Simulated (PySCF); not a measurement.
## How the electrostatic solvation energy scales with the dielectric constant

System: CH₇BS, singlet, at a GFN2-xTB geometry. Level: HF/6-31+G* run with PySCF. Sums are taken with unrounded values, so a last digit can differ.

IEF-PCM at a fixed geometry gives E(solvent) - E(gas) = -7.07 kcal/mol in methanol (ε = 32.613). Other solvents: dichloromethane (ε = 8.93), tetrahydrofuran (ε = 7.4257), n-hexane (ε = 1.8819).

Question: Estimate the other solvents by scaling with f(ε) = (ε - 1)/(2ε + 1) (Onsager, for a dipole).

Answer: f = 0.4774 for methanol; each estimate is -7.07 × f(ε)/0.4774.
| solvent | f(ε) | estimate (kcal/mol) | IEF-PCM run (kcal/mol) |
|---|---|---|---|
| dichloromethane | 0.4205 | -6.23 | -6.12 |
| tetrahydrofuran | 0.4054 | -6.01 | -5.88 |
| n-hexane | 0.1851 | -2.74 | -2.54 |
The scaling leaves out higher multipoles, the cavity's shape and the solute's polarisation. Cavity and dispersion terms are in neither column.
